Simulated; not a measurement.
Nudged elastic band run: AsH5OSi

input.yaml

```yaml
crystal:
  periodic: [false, false, false]
  atoms:
    - { symbol: O, position_ang: [-1.21952, 0.352636, -1.496881] }
    - { symbol: As, position_ang: [-0.511724, 1.258998, -0.050693] }
    - { symbol: Si, position_ang: [0.608943, -0.682157, 0.810208] }
    - { symbol: H, position_ang: [-2.160724, 0.61242, -1.520215] }
    - { symbol: H, position_ang: [0.780625, 1.733538, -0.760237] }
    - { symbol: H, position_ang: [1.628285, -0.262891, 1.838529] }
    - { symbol: H, position_ang: [1.287569, -1.447027, -0.29149] }
    - { symbol: H, position_ang: [-0.413444, -1.565506, 1.470781] }
basis:
  gaussian: { orbitals: def2-SVP }
hamiltonian:
  xc: pbe
neb:
  order_check: false
  images: 7
  f_tol: 0.05
  max_iterations: 60
  max_displacement: 0.02
  optimiser: fire
  final_atoms:
    - { symbol: O, position_ang: [-1.16888847, -0.02914764, -2.14694893] }
    - { symbol: As, position_ang: [-0.55978389, 0.69666423, -0.79341439] }
    - { symbol: Si, position_ang: [0.55067453, -0.7724376, 0.75207058] }
    - { symbol: H, position_ang: [-1.57490831, 1.46843231, 0.08580243] }
    - { symbol: H, position_ang: [0.4623784, 1.83677898, -1.02760349] }
    - { symbol: H, position_ang: [1.09053494, 0.01755693, 1.91320815] }
    - { symbol: H, position_ang: [1.66235486, -1.44180368, 0.00030533] }
    - { symbol: H, position_ang: [-0.46235205, -1.77603252, 1.21658232] }
  initial_path:
    images:
      - { positions_ang: [[-1.21952, 0.352636, -1.496881], [-0.511724, 1.258998, -0.050693], [0.608943, -0.682157, 0.810208], [-2.160724, 0.61242, -1.520215], [0.780625, 1.733538, -0.760237], [1.628285, -0.262891, 1.838529], [1.287569, -1.447027, -0.29149], [-0.413444, -1.565506, 1.470781]] }
      - { positions_ang: [[-1.17924214, 0.26021351, -1.5386401], [-0.53547991, 1.19953111, -0.10078964], [0.60697495, -0.68246392, 0.80251908], [-2.16442541, 0.77810761, -1.41423478], [0.74897615, 1.70107615, -0.7852996], [1.57732015, -0.23136241, 1.84563508], [1.33704921, -1.43568946, -0.25414478], [-0.39116301, -1.58940159, 1.44495673]] }
      - { positions_ang: [[-1.13896428, 0.16779102, -1.5803992], [-0.55923582, 1.14006422, -0.15088628], [0.6050069, -0.68277084, 0.79483016], [-2.16812682, 0.94379522, -1.30825455], [0.7173273, 1.66861429, -0.8103622], [1.52635531, -0.19983382, 1.85274117], [1.38652942, -1.42435192, -0.21679955], [-0.36888201, -1.61329717, 1.41913245]] }
      - { positions_ang: [[-1.09868642, 0.07536852, -1.6221583], [-0.58299173, 1.08059734, -0.20098291], [0.60303886, -0.68307776, 0.78714124], [-2.17182824, 1.10948284, -1.20227433], [0.68567845, 1.63615244, -0.8354248], [1.47539046, -0.16830523, 1.85984725], [1.43600963, -1.41301438, -0.17945433], [-0.34660102, -1.63719276, 1.39330818]] }
      - { positions_ang: [[-1.05840856, -0.01705397, -1.6639174], [-0.60674764, 1.02113045, -0.25107955], [0.60107081, -0.68338469, 0.77945232], [-2.17552965, 1.27517045, -1.09629411], [0.6540296, 1.60369059, -0.86048741], [1.42442562, -0.13677664, 1.86695334], [1.48548985, -1.40167685, -0.14210911], [-0.32432002, -1.66108835, 1.36748391]] }
      - { positions_ang: [[-1.08602854, -0.02007739, -1.78467528], [-0.59500671, 0.94001389, -0.38666326], [0.58847174, -0.70564791, 0.77260689], [-2.02537431, 1.32348591, -0.80076997], [0.6061168, 1.66196269, -0.90226643], [1.34095295, -0.09819324, 1.87851704], [1.5297061, -1.41170855, -0.1065055], [-0.35882803, -1.68982439, 1.32975851]] }
      - { positions_ang: [[-1.11364851, -0.0231008, -1.90543316], [-0.58326577, 0.85889734, -0.52224697], [0.57587267, -0.72791114, 0.76576145], [-1.87521898, 1.37180138, -0.50524584], [0.558204, 1.72023478, -0.94404545], [1.25748028, -0.05960985, 1.89008075], [1.57392235, -1.42174026, -0.07090189], [-0.39333604, -1.71856044, 1.29203311]] }
      - { positions_ang: [[-1.14126849, -0.02612422, -2.02619105], [-0.57152483, 0.77778078, -0.65783068], [0.5632736, -0.75017437, 0.75891601], [-1.72506365, 1.42011684, -0.20972171], [0.5102912, 1.77850688, -0.98582447], [1.17400761, -0.02102646, 1.90164445], [1.6181386, -1.43177197, -0.03529828], [-0.42784404, -1.74729648, 1.25430772]] }
      - { positions_ang: [[-1.16888847, -0.02914764, -2.14694893], [-0.55978389, 0.69666423, -0.79341439], [0.55067453, -0.7724376, 0.75207058], [-1.57490831, 1.46843231, 0.08580243], [0.4623784, 1.83677898, -1.02760349], [1.09053494, 0.01755693, 1.91320815], [1.66235486, -1.44180368, 0.00030533], [-0.46235205, -1.77603252, 1.21658232]] }
```

Launched with:

```bash
$ dft run input.yaml --threads 2 --pin off --max-ram 3072MiB --backend cpu --events-out ev --progress --plain --runs-dir out
```

Output, in part (warnings, iteration lines, the closing report on the highest movable image, with atoms numbered from 0):

```
NEB end point (image 0): max|allowed force component| = 1.425e-2 eV/Å (the criterion of neb.relax_end_points is 1.000e-2)
NEB end point (image 8): max|allowed force component| = 9.575e-3 eV/Å (the criterion of neb.relax_end_points is 1.000e-2)
NEB iter   1: max|band force component| = 4.120e0 eV/Å  barrier→ = 3.9587 eV  barrier← = 2.5284 eV  Δτ_max = 0.0200 Å  (314 SCF iters)
NEB iter   2: max|band force component| = 3.852e0 eV/Å  barrier→ = 3.8691 eV  barrier← = 2.4388 eV  Δτ_max = 0.0200 Å  (198 SCF iters)
NEB iter   3: max|band force component| = 3.564e0 eV/Å  barrier→ = 3.7791 eV  barrier← = 2.3488 eV  Δτ_max = 0.0200 Å  (195 SCF iters)
NEB iter   4: max|band force component| = 3.262e0 eV/Å  barrier→ = 3.6878 eV  barrier← = 2.2575 eV  Δτ_max = 0.0200 Å  (193 SCF iters)
NEB iter   5: max|band force component| = 2.952e0 eV/Å  barrier→ = 3.5944 eV  barrier← = 2.1641 eV  Δτ_max = 0.0200 Å  (196 SCF iters)
NEB iter   6: max|band force component| = 2.637e0 eV/Å  barrier→ = 3.4985 eV  barrier← = 2.0682 eV  Δτ_max = 0.0200 Å  (195 SCF iters)
NEB iter   7: max|band force component| = 2.324e0 eV/Å  barrier→ = 3.3998 eV  barrier← = 1.9696 eV  Δτ_max = 0.0200 Å  (197 SCF iters)
NEB iter   8: max|band force component| = 2.081e0 eV/Å  barrier→ = 3.3621 eV  barrier← = 1.9318 eV  Δτ_max = 0.0200 Å  (195 SCF iters)
NEB iter   9: max|band force component| = 1.917e0 eV/Å  barrier→ = 3.3345 eV  barrier← = 1.9042 eV  Δτ_max = 0.0200 Å  (195 SCF iters)
NEB iter  10: max|band force component| = 1.750e0 eV/Å  barrier→ = 3.3078 eV  barrier← = 1.8775 eV  Δτ_max = 0.0200 Å  (195 SCF iters)
NEB iter  11: max|band force component| = 1.574e0 eV/Å  barrier→ = 3.2816 eV  barrier← = 1.8514 eV  Δτ_max = 0.0200 Å  (193 SCF iters)
NEB iter  12: max|band force component| = 1.383e0 eV/Å  barrier→ = 3.2557 eV  barrier← = 1.8255 eV  Δτ_max = 0.0200 Å  (195 SCF iters)
NEB iter  13: max|band force component| = 1.180e0 eV/Å  barrier→ = 3.2294 eV  barrier← = 1.7992 eV  Δτ_max = 0.0198 Å  (193 SCF iters)
NEB iter  14: max|band force component| = 9.724e-1 eV/Å  barrier→ = 3.2024 eV  barrier← = 1.7721 eV  Δτ_max = 0.0200 Å  (196 SCF iters)
NEB iter  15: max|band force component| = 7.622e-1 eV/Å  barrier→ = 3.1748 eV  barrier← = 1.7446 eV  Δτ_max = 0.0130 Å  (197 SCF iters)
NEB iter  16: max|band force component| = 6.390e-1 eV/Å  barrier→ = 3.1532 eV  barrier← = 1.7229 eV  Δτ_max = 0.0200 Å  (197 SCF iters)
NEB iter  17: max|band force component| = 9.716e-1 eV/Å  barrier→ = 3.1196 eV  barrier← = 1.6893 eV  CI = image 5  Δτ_max = 0.0185 Å  (196 SCF iters)
NEB iter  18: max|band force component| = 7.992e-1 eV/Å  barrier→ = 3.1470 eV  barrier← = 1.7167 eV  CI = image 5  Δτ_max = 0.0200 Å  (199 SCF iters)
NEB iter  19: max|band force component| = 6.839e-1 eV/Å  barrier→ = 3.1699 eV  barrier← = 1.7396 eV  CI = image 5  Δτ_max = 0.0119 Å  (199 SCF iters)
NEB iter  20: max|band force component| = 5.861e-1 eV/Å  barrier→ = 3.1792 eV  barrier← = 1.7489 eV  CI = image 5  Δτ_max = 0.0200 Å  (181 SCF iters)
NEB iter  21: max|band force component| = 4.185e-1 eV/Å  barrier→ = 3.1889 eV  barrier← = 1.7586 eV  CI = image 5  Δτ_max = 0.0073 Å  (202 SCF iters)
NEB iter  22: max|band force component| = 3.687e-1 eV/Å  barrier→ = 3.1895 eV  barrier← = 1.7592 eV  CI = image 5  Δτ_max = 0.0137 Å  (177 SCF iters)
NEB iter  23: max|band force component| = 2.694e-1 eV/Å  barrier→ = 3.1889 eV  barrier← = 1.7587 eV  CI = image 5  Δτ_max = 0.0183 Å  (201 SCF iters)
NEB iter  24: max|band force component| = 1.920e-1 eV/Å  barrier→ = 3.1852 eV  barrier← = 1.7550 eV  CI = image 5  Δτ_max = 0.0200 Å  (199 SCF iters)
NEB iter  25: max|band force component| = 1.939e-1 eV/Å  barrier→ = 3.1787 eV  barrier← = 1.7484 eV  CI = image 5  Δτ_max = 0.0033 Å  (193 SCF iters)
NEB iter  26: max|band force component| = 1.869e-1 eV/Å  barrier→ = 3.1784 eV  barrier← = 1.7482 eV  CI = image 5  Δτ_max = 0.0064 Å  (151 SCF iters)
NEB iter  27: max|band force component| = 1.680e-1 eV/Å  barrier→ = 3.1777 eV  barrier← = 1.7474 eV  CI = image 5  Δτ_max = 0.0090 Å  (174 SCF iters)
NEB iter  28: max|band force component| = 1.516e-1 eV/Å  barrier→ = 3.1762 eV  barrier← = 1.7459 eV  CI = image 5  Δτ_max = 0.0110 Å  (196 SCF iters)
NEB iter  29: max|band force component| = 1.327e-1 eV/Å  barrier→ = 3.1740 eV  barrier← = 1.7437 eV  CI = image 5  Δτ_max = 0.0124 Å  (199 SCF iters)
NEB iter  30: max|band force component| = 1.364e-1 eV/Å  barrier→ = 3.1715 eV  barrier← = 1.7412 eV  CI = image 5  Δτ_max = 0.0136 Å  (201 SCF iters)
NEB iter  31: max|band force component| = 1.458e-1 eV/Å  barrier→ = 3.1692 eV  barrier← = 1.7389 eV  CI = image 5  Δτ_max = 0.0165 Å  (200 SCF iters)
NEB iter  32: max|band force component| = 1.172e-1 eV/Å  barrier→ = 3.1671 eV  barrier← = 1.7369 eV  CI = image 5  Δτ_max = 0.0200 Å  (196 SCF iters)
NEB iter  33: max|band force component| = 1.400e-1 eV/Å  barrier→ = 3.1652 eV  barrier← = 1.7349 eV  CI = image 5  Δτ_max = 0.0032 Å  (195 SCF iters)
NEB iter  34: max|band force component| = 1.240e-1 eV/Å  barrier→ = 3.1649 eV  barrier← = 1.7346 eV  CI = image 5  Δτ_max = 0.0060 Å  (141 SCF iters)
NEB iter  35: max|band force component| = 9.439e-2 eV/Å  barrier→ = 3.1644 eV  barrier← = 1.7341 eV  CI = image 5  Δτ_max = 0.0082 Å  (159 SCF iters)
NEB iter  36: max|band force component| = 7.015e-2 eV/Å  barrier→ = 3.1637 eV  barrier← = 1.7334 eV  CI = image 5  Δτ_max = 0.0096 Å  (159 SCF iters)
NEB iter  37: max|band force component| = 8.551e-2 eV/Å  barrier→ = 3.1628 eV  barrier← = 1.7325 eV  CI = image 5  Δτ_max = 0.0108 Å  (173 SCF iters)
NEB iter  38: max|band force component| = 7.978e-2 eV/Å  barrier→ = 3.1618 eV  barrier← = 1.7315 eV  CI = image 5  Δτ_max = 0.0114 Å  (188 SCF iters)
NEB iter  39: max|band force component| = 6.724e-2 eV/Å  barrier→ = 3.1607 eV  barrier← = 1.7304 eV  CI = image 5  Δτ_max = 0.0017 Å  (194 SCF iters)
NEB iter  40: max|band force component| = 5.714e-2 eV/Å  barrier→ = 3.1605 eV  barrier← = 1.7302 eV  CI = image 5  Δτ_max = 0.0032 Å  (138 SCF iters)
NEB iter  41: max|band force component| = 4.561e-2 eV/Å  barrier→ = 3.1602 eV  barrier← = 1.7299 eV  CI = image 5  Δτ_max = 0.0000 Å  (350 SCF iters)
Total energy: -70816.84785700 eV, -2602.4711573612 hartree
Atom 0 at    -1.282876     0.084589    -1.879423 Å, force    -0.018104     0.031020    -0.026289 eV/Å
Atom 1 at    -0.541213     0.865320    -0.497764 Å, force     0.012364    -0.009742    -0.010240 eV/Å
Atom 2 at     0.631364    -0.748165     0.865024 Å, force     0.008364    -0.010372    -0.006749 eV/Å
Atom 3 at    -1.987914     1.228447    -0.856600 Å, force    -0.002309    -0.018049     0.022742 eV/Å
Atom 4 at     0.615110     1.833119    -0.889519 Å, force    -0.008086     0.020550     0.002812 eV/Å
Atom 5 at     1.422854    -0.123637     1.981439 Å, force    -0.007249     0.017845    -0.009591 eV/Å
Atom 6 at     1.530805    -1.432555    -0.126327 Å, force     0.022142    -0.040848     0.025972 eV/Å
Atom 7 at    -0.388119    -1.707107     1.403172 Å, force    -0.007123     0.009596     0.001342 eV/Å
Dipole moment:     0.253286     0.206612     0.597755 e Å
```

The run converged. Neighbouring images differ by up to 1.6 eV, so the band resolves the path poorly. The order of the stationary point at the top wasn't checked. The orbitals stay closed-shell, which can raise the energy where a bond breaks towards radicals; this wasn't checked here.

Final band (atoms are numbered from 1 in the order of the input):

```csv
image,path coordinate (Å),energy (kcal/mol),O1–H4 (Å),As2–H4 (Å)
0,0.00,0.0,0.98,2.30
1,0.33,0.2,0.98,2.29
2,0.68,2.8,0.98,2.15
3,1.02,17.7,1.02,1.86
4,1.35,55.3,1.31,1.64
5,1.67,72.9,1.69,1.53
6,2.19,48.1,2.26,1.52
7,2.70,34.3,2.66,1.54
8,3.20,33.0,2.72,1.55
```

The run took 2.3 min on 2 threads of AMD EPYC 9R45 96-Core Processor (Zen 5) (shared host), peak memory 0.14 GiB.
